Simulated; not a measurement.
Lr2+, configuration [Rn] 5f14 7s1 (the NIST ground configuration).

Calculated with a radial shooting solver on a logarithmic mesh with Libxc functionals: scalar-relativistic Kohn-Sham, PBE, spin-unpolarised, spherical densities, finite nucleus; Fermi nuclear charge, rms radius 5.95 fm (estimated from 0.836 A^(1/3) + 0.57 fm); hard spherical wall at 20 bohr.

Energy parts (hartree):
total: -37491.2941
kinetic: 46603.5597
electron-nucleus: -97169.8828
Hartree: 13656.6076
exchange-correlation: -581.5786

Orbitals (lengths in bohr, moments of r in powers of bohr; r(max) is where P^2 peaks):
orbital	occ.	eigenvalue (hartree)	<r^2>	r(max)
1s	2	-5650.735	0.0001869	0.006493
2s	2	-1106.163	0.002748	0.04015
2p	6	-876.3418	0.002640	0.03566
3s	2	-289.4235	0.01768	0.1147
3p	6	-227.1958	0.02000	0.1206
3d	10	-182.4234	0.01685	0.09921
4s	2	-78.80925	0.07974	0.2543
4p	6	-58.58500	0.09656	0.2777
4d	10	-41.51827	0.1042	0.2801
4f	14	-24.59663	0.09721	0.2385
5s	2	-18.88780	0.3204	0.5143
5p	6	-12.34417	0.4182	0.5789
5d	10	-6.41618	0.5595	0.6429
6s	2	-3.20366	1.535	1.071
6p	6	-1.69787	2.515	1.314
5f	14	-1.03876	1.180	0.7624
7s	1	-0.66988	9.984	2.666
6d	0	-0.56990	6.800	1.929
7p	0	-0.42568	17.74	3.591

The highest occupied level is 7s at -18.228 eV. The pressure on the wall is 1.10e-13 GPa. Summed over all electrons, <r^2> = 56.90 bohr^2, which gives a Langevin (diamagnetic) susceptibility term of -45.1 x 10^-6 cm^3/mol. The density falls to 0.001 e/bohr^3 at r = 4.02 bohr. The electron density at the nucleus is 1.782e+07 e/bohr^3 (large components only).

Timing: the calculation behind this needed 0.29 s on one thread (processor not recorded).
